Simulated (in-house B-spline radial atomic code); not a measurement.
**LDA VWN5 excitations of Sg⁶⁺**

Method: LDA VWN5. Computed with a B-spline radial code for spherical atoms: linear response of the closed shell [Rn] 5f14 with the functional's adiabatic kernel; scalar-relativistic (spin-free one-electron X2C), finite nucleus, no spin-orbit coupling, no double excitations, S, P, D and F terms only; shells from n = 4 respond. Only terms of natural parity with L up to 3 were computed.

Spin-orbit coupling is strong here, so these LS terms don't match observed levels.

Command:
```bash
python run_td.py task.json out
```
Settings (radii: box in bohr, nucleus in fm):
```
Z                        106
electrons                100
configuration            [Rn] 5f14
hamiltonian              x2c
method                   lda,vwn
box_radius               14.35
rms_radius               5.96664
intervals                69
```

Time taken, with all properties: 5 s on 1 thread of Intel(R) Xeon(R) Platinum 8259CL CPU @ 2.50GHz (Skylake/Cascade Lake) (shared host).

The lowest states, in the order of their Tamm-Dancoff energies; the method's threshold (minus the highest occupied level) is 98.80 eV. Labels give the largest channel, * marks a mixed state, and oscillator strengths are full-response dipole values. Semilocal kernels can invert the small singlet-triplet splittings of Rydberg terms. Energies in eV:

```csv
state,full response,Tamm-Dancoff,oscillator strength
5f → 6d 3P,33.45,33.48,-
5f → 6d 3F,33.86,33.87,-
5f → 6d 1F,34.52,34.54,-
5f → 6d 1P,35.98,36.21,0.241
5f → 7s 3F,?,?,-
5f → 7s 1F,38.75,38.75,-
6p → 6d 3P,42.73,42.77,-
6p → 6d 3F,43.19,43.21,-
6p → 6d 1F,?,?,-
6p → 7s 3P,48.19,48.20,-
6p → 7s 1P*,48.27,48.44,0.0437
```

(1) Where does 6p → 6d 1F lie?

(2) Where does 5f → 7s 3F lie?

(3) How large is the singlet-triplet splitting of 5f → 6d (F terms) in Tamm-Dancoff?

(4) What polarisabilities and dispersion coefficient does the method give?

## Answers

(1) At 44.91 eV in full response, 44.97 eV in Tamm-Dancoff.

(2) At 38.54 eV in full response, 38.54 eV in Tamm-Dancoff.

(3) 0.671 eV, from the unrounded values.

(4) Dipole 2.933 bohr³, quadrupole 3.787 bohr⁵, C6 16.25 hartree·bohr⁶ for two such species.
